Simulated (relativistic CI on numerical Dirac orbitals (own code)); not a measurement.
# Line list: Electric-dipole lines, Sg50+

These numbers are calculated, not measured: Dirac-Coulomb-Breit CI, orbitals from a KLI potential per configuration, model QED (radiative potential, 1s self-energy scaled to tabulated hydrogen-like ionisation energies), unscaled Slater integrals (own radial code, finite nucleus).

CI space (outside the closed core [Ar] 3d10): 4s²4p⁶4d¹⁰4f¹⁰, 4s²4p⁶4d⁹4f¹¹, 4s²4p⁶4d⁸4f¹², 4s²4p⁶4d¹⁰4f⁹5s, 4s²4p⁵4d¹⁰4f¹¹, 4s²4p⁶4d¹⁰4f⁸5s², 4s²4p⁴4d¹⁰4f¹², 4s4p⁶4d¹⁰4f¹¹, 4s²4p⁵4d⁹4f¹², 4p⁶4d¹⁰4f¹², 4s4p⁶4d⁹4f¹². Levels of other configurations are missing.

```
λ vac (nm)                    Lower                      Upper   A (s⁻¹)  E lower (10³ cm⁻¹)  E upper (10³ cm⁻¹)
    2.6064   4s²4p⁶4d¹⁰4f¹⁰ ⁵I8 [1]   4s²4p⁶4d⁹4f¹¹ ⁵K°8 [177]  5.65e+10                 0.0              3836.7
    2.6125   4s²4p⁶4d¹⁰4f¹⁰ ³G5 [2]   4s²4p⁶4d⁹4f¹¹ ³F°4 [200]  3.09e+12                60.2              3887.9
    2.6126   4s²4p⁶4d¹⁰4f¹⁰ ³G5 [2]   4s²4p⁶4d⁹4f¹¹ ³H°6 [199]  1.69e+11                60.2              3887.8
    2.6153   4s²4p⁶4d¹⁰4f¹⁰ ³G5 [2]   4s²4p⁶4d⁹4f¹¹ ³G°5 [195]  1.89e+12                60.2              3883.9
    2.6222   4s²4p⁶4d¹⁰4f¹⁰ ³G5 [2]   4s²4p⁶4d⁹4f¹¹ ⁵D°4 [193]  2.49e+11                60.2              3873.8
    2.6340   4s²4p⁶4d¹⁰4f¹⁰ ³G5 [2]   4s²4p⁶4d⁹4f¹¹ ³G°5 [187]  1.13e+12                60.2              3856.7
    2.6350   4s²4p⁶4d¹⁰4f¹⁰ ³D2 [3]   4s²4p⁶4d⁹4f¹¹ ³P°1 [190]  4.33e+12                68.8              3863.8
    2.6422   4s²4p⁶4d¹⁰4f¹⁰ ³H6 [4]   4s²4p⁶4d⁹4f¹¹ ³H°6 [199]  2.85e+12               103.1              3887.8
    2.6422   4s²4p⁶4d¹⁰4f¹⁰ ³H6 [4]   4s²4p⁶4d⁹4f¹¹ ⁵G°6 [198]  8.05e+11               103.1              3887.7
    2.6515   4s²4p⁶4d¹⁰4f¹⁰ ³D2 [3]   4s²4p⁶4d⁹4f¹¹ ³D°2 [179]  1.74e+12                68.8              3840.2
    2.6553   4s²4p⁶4d¹⁰4f¹⁰ ³F4 [5]   4s²4p⁶4d⁹4f¹¹ ³G°5 [195]  4.22e+11               117.8              3883.9
    2.6578   4s²4p⁶4d¹⁰4f¹⁰ ³F4 [6]   4s²4p⁶4d⁹4f¹¹ ³F°4 [200]  1.41e+12               125.4              3887.9
    2.6626   4s²4p⁶4d¹⁰4f¹⁰ ⁵I8 [1]   4s²4p⁶4d⁹4f¹¹ ⁵I°8 [142]  3.87e+12                 0.0              3755.7
    2.6639   4s²4p⁶4d¹⁰4f¹⁰ ³F4 [5]   4s²4p⁶4d⁹4f¹¹ ³G°5 [192]  7.92e+11               117.8              3871.8
    2.6692   4s²4p⁶4d¹⁰4f¹⁰ ³F4 [6]   4s²4p⁶4d⁹4f¹¹ ³G°5 [192]  1.41e+11               125.4              3871.8
    2.6800   4s²4p⁶4d¹⁰4f¹⁰ ³F4 [6]   4s²4p⁶4d⁹4f¹¹ ³G°5 [187]  1.49e+11               125.4              3856.7
    2.6904   4s²4p⁶4d¹⁰4f¹⁰ ³D2 [3]   4s²4p⁶4d⁹4f¹¹ ¹D°2 [156]  2.96e+11                68.8              3785.7
    2.6925   4s²4p⁶4d¹⁰4f¹⁰ ³F4 [5]   4s²4p⁶4d⁹4f¹¹ ³F°4 [175]  1.69e+12               117.8              3831.9
    2.6980   4s²4p⁶4d¹⁰4f¹⁰ ³F4 [6]   4s²4p⁶4d⁹4f¹¹ ³F°4 [175]  3.24e+11               125.4              3831.9
    2.7019   4s²4p⁶4d¹⁰4f¹⁰ ³D2 [3]   4s²4p⁶4d⁹4f¹¹ ³F°3 [150]  2.33e+12                68.8              3769.9
    2.7262   4s²4p⁶4d¹⁰4f¹⁰ ³G5 [2]   4s²4p⁶4d⁹4f¹¹ ³G°5 [134]  3.48e+11                60.2              3728.4
    2.7279   4s²4p⁶4d¹⁰4f¹⁰ ¹D2 [7]   4s²4p⁶4d⁹4f¹¹ ³D°2 [179]  4.26e+11               174.4              3840.2
    2.7402   4s²4p⁶4d¹⁰4f¹⁰ ⁵I7 [8]   4s²4p⁶4d⁹4f¹¹ ⁵H°7 [191]  8.25e+10               217.4              3866.8
    2.7429   4s²4p⁶4d¹⁰4f¹⁰ ³F4 [5]   4s²4p⁶4d⁹4f¹¹ ³F°4 [148]  1.90e+11               117.8              3763.6
    2.7438   4s²4p⁶4d¹⁰4f¹⁰ ³F4 [6]   4s²4p⁶4d⁹4f¹¹ ³F°3 [150]  2.09e+11               125.4              3769.9
    2.7486   4s²4p⁶4d¹⁰4f¹⁰ ³F4 [6]   4s²4p⁶4d⁹4f¹¹ ³F°4 [148]  2.17e+11               125.4              3763.6
    2.7630   4s²4p⁶4d¹⁰4f¹⁰ ⁵I7 [8]   4s²4p⁶4d⁹4f¹¹ ⁵K°8 [177]  2.95e+11               217.4              3836.7
    2.7641   4s²4p⁶4d¹⁰4f¹⁰ ³G5 [2]   4s²4p⁶4d⁹4f¹¹ ³H°6 [127]  8.90e+11                60.2              3678.1
    2.7697   4s²4p⁶4d¹⁰4f¹⁰ ³F4 [5]   4s²4p⁶4d⁹4f¹¹ ³G°5 [134]  1.68e+11               117.8              3728.4
    2.7725  4s²4p⁶4d¹⁰4f¹⁰ ³G4 [12]   4s²4p⁶4d⁹4f¹¹ ³G°5 [195]  2.44e+11               277.0              3883.9
    2.7755   4s²4p⁶4d¹⁰4f¹⁰ ³F4 [6]   4s²4p⁶4d⁹4f¹¹ ³G°5 [134]  6.92e+11               125.4              3728.4
    2.7769   4s²4p⁶4d¹⁰4f¹⁰ ⁵I8 [1]   4s²4p⁶4d⁹4f¹¹ ⁵K°9 [117]  4.68e+11                 0.0              3601.1
    2.7799  4s²4p⁶4d¹⁰4f¹⁰ ³L9 [16]  4s²4p⁶4d⁹4f¹¹ ³M°10 [197]  1.44e+11               290.4              3887.6
    2.7805   4s²4p⁶4d¹⁰4f¹⁰ ³H6 [4]   4s²4p⁶4d⁹4f¹¹ ³I°7 [129]  6.25e+11               103.1              3699.6
    2.7818  4s²4p⁶4d¹⁰4f¹⁰ ³G4 [12]   4s²4p⁶4d⁹4f¹¹ ³G°5 [192]  1.24e+11               277.0              3871.8
    2.7872   4s²4p⁶4d¹⁰4f¹⁰ ³F4 [5]   4s²4p⁶4d⁹4f¹¹ ³G°5 [131]  5.21e+11               117.8              3705.7
    2.7874  4s²4p⁶4d¹⁰4f¹⁰ ⁵F5 [11]   4s²4p⁶4d⁹4f¹¹ ⁵H°6 [189]  2.37e+11               274.4              3862.0
    2.7893  4s²4p⁶4d¹⁰4f¹⁰ ⁵F3 [14]   4s²4p⁶4d⁹4f¹¹ ⁵D°4 [193]  1.94e+11               288.6              3873.8
    2.7931   4s²4p⁶4d¹⁰4f¹⁰ ³F4 [6]   4s²4p⁶4d⁹4f¹¹ ³G°5 [131]  1.11e+11               125.4              3705.7
    2.7935  4s²4p⁶4d¹⁰4f¹⁰ ³G4 [12]   4s²4p⁶4d⁹4f¹¹ ³G°5 [187]  2.63e+11               277.0              3856.7
    2.7972   4s²4p⁶4d¹⁰4f¹⁰ ³H6 [4]   4s²4p⁶4d⁹4f¹¹ ³H°6 [127]  5.90e+10               103.1              3678.1
    2.8019   4s²4p⁶4d¹⁰4f¹⁰ ³G5 [2]   4s²4p⁶4d⁹4f¹¹ ³H°6 [120]  3.18e+11                60.2              3629.2
    2.8057   4s²4p⁶4d¹⁰4f¹⁰ ⁵I8 [9]   4s²4p⁶4d⁹4f¹¹ ⁵L°9 [167]  6.55e+10               250.6              3814.9
    2.8244  4s²4p⁶4d¹⁰4f¹⁰ ³G5 [24]   4s²4p⁶4d⁹4f¹¹ ⁵G°6 [198]  2.67e+11               347.1              3887.7
    2.8409   4s²4p⁶4d¹⁰4f¹⁰ ³H6 [4]   4s²4p⁶4d⁹4f¹¹ ³I°7 [118]  1.47e+11               103.1              3623.1
```

Terms are leading LS components. Brackets give the number of a level in order of energy, since labels repeat. The list gives strong lines, with weight on those to low levels, without lines whose two gauges differ by over a factor of 2.5, among the lowest 200 of 2989 levels, so that lines to higher ones, which can be the strongest, are missing. Levels whose partners in the same complex of configurations lie outside the list can be far off, and so can their lines. Rates are taken at the computed energies, electric ones in the length gauge.

At this charge energies of transitions that change n are usually good to better than 1 %, and those within a shell (Δn = 0) to a few per cent.

LS names give the leading component of a level, which can be under half, so a name can repeat, a term be missing and a line seem to break the LS rules.

Cost: the run behind this needed 1.9 s on one thread (processor not recorded).
